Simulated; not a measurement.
Results of a calculation; reference values are marked as such.
Es, configuration [Rn] 5f11 7s2 (the NIST ground configuration).

Code: a radial shooting solver on a logarithmic mesh with Libxc functionals. Model: Dirac Kohn-Sham, LDA (Slater exchange, Perdew-Wang correlation), spin-unpolarised, spherical densities, point nucleus; open shells are shared between the two j in proportion to 2j + 1.

Energy parts (eV):
total: -924926.30
kinetic: 1189946.90
electron-nucleus: -2441674.59
Hartree: 341328.31
exchange-correlation: -14526.91

Orbitals (lengths in bohr, moments of r in powers of bohr; r(90%) holds 90 % of the orbital's charge):
orbital     occ.  eigenvalue (eV)  r(90%)       <r^4>      <r>
1s1/2          2        -138871.4  0.0228   1.305e-07  0.01217
2s1/2          2        -26685.44  0.0800  0.00001703  0.05023
2p1/2          2        -25782.95  0.0689   9.524e-06  0.04025
2p3/2          4        -20231.05  0.0838  0.00002061  0.05149
3s1/2          2        -6888.086   0.195   0.0006057   0.1314
3p1/2          2        -6479.613   0.187   0.0005071   0.1229
3p3/2          4        -5175.747   0.214   0.0008877   0.1430
3d3/2          4        -4551.295   0.191   0.0005505   0.1228
3d5/2          6        -4299.108   0.198   0.0006426   0.1285
4s1/2          2        -1825.657   0.407     0.01187   0.2837
4p1/2          2        -1638.243   0.408     0.01187   0.2809
4p3/2          4        -1285.647   0.461     0.01954   0.3196
4d3/2          4        -994.5521   0.464     0.01961   0.3134
4d5/2          6        -931.7158   0.479     0.02237   0.3245
4f5/2          6        -547.7446   0.473     0.02109   0.3077
4f7/2          8        -530.4006   0.480     0.02244   0.3130
5s1/2          2        -417.6274   0.815      0.1948   0.5775
5p1/2          2        -340.9145   0.847      0.2263   0.5957
5p3/2          4        -249.8385   0.963      0.3788   0.6774
5d3/2          4        -138.9237    1.08      0.5907   0.7425
5d5/2          6        -125.4558    1.12      0.6879   0.7707
6s1/2          2         -58.1018    1.82       4.853    1.278
6p1/2          2         -35.5270    2.07       8.090    1.430
6p3/2          4         -21.6903    2.52       17.69    1.722
5f5/2    4.71429          -5.5711    1.85       6.839    1.141
7s1/2          2          -4.2319    5.70       452.6    3.839
5f7/2    6.28571          -3.7864    1.96       9.383    1.195

The highest occupied level is 5f7/2 at -3.786 eV. The density falls to 0.001 e/bohr^3 at r = 5.02 bohr. For comparison, the ionisation energy in NIST's Atomic Spectra Database is 6.368 eV (measured). In exact Kohn-Sham theory the highest level is minus the ionisation energy, but local and semilocal functionals leave it too shallow, through self-interaction and a potential that decays too fast; potentials with the right tail come closer.

Beside tabulated values, note that spin-unpolarised runs miss the spin-polarisation part of the exchange energy of open shells.

Run time: the calculation behind this took 0.35 s of wall time on one thread (processor not recorded).
